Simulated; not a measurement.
He+, 1 electrons, occupied as 1s0.5 2p0.5 (fractional occupations, a model configuration). Calculated with a radial shooting solver on a logarithmic mesh with Libxc functionals: scalar-relativistic Kohn-Sham, PBE, spin-polarised, spherical densities, point nucleus; open shells are filled with parallel spins first.

Normalised radial functions P(r) = r R(r), r in bohr:

```
   r/bohr * 2p up (the largest magnitude, 0.578, reaches the edge; | marks zero)
  0.07142 *
  0.07862 |*
  0.08654 |*
  0.09526 |*
   0.1049 |*
   0.1154 |*
   0.1271 |*
   0.1399 | *
   0.1527 | *
   0.1681 | *
   0.1851 |  *
   0.2037 |  *
   0.2242 |   *
   0.2468 |   *
   0.2717 |    *
   0.2991 |     *
   0.3292 |      *
   0.3624 |       *
   0.3989 |         *
   0.4391 |           *
   0.4833 |            *
   0.5278 |              *
   0.5809 |                *
   0.6395 |                   *
   0.7039 |                      *
   0.7748 |                         *
   0.8529 |                            *
   0.9388 |                               *
    1.033 |                                  *
    1.138 |                                      *
    1.252 |                                         *
    1.378 |                                            *
    1.517 |                                               *
     1.67 |                                                  *
    1.824 |                                                    *
    2.007 |                                                     *
     2.21 |                                                      *
    2.432 |                                                      *
    2.677 |                                                     *
    2.947 |                                                  *
    3.244 |                                               *
    3.571 |                                           *
    3.931 |                                      *
    4.327 |                                *
    4.763 |                           *
    5.243 |                     *
    5.725 |                 *
    6.302 |            *
    6.937 |        *
    7.636 |     *
    8.405 |   *
    9.252 | *
    10.18 |*
```

2p up: eigenvalue -8.182 eV, 0 radial nodes, <r> = 2.86 bohr, 90 % of the charge inside 4.62 bohr.

Run time: the run behind this took 0.03 s on one thread (processor not recorded).
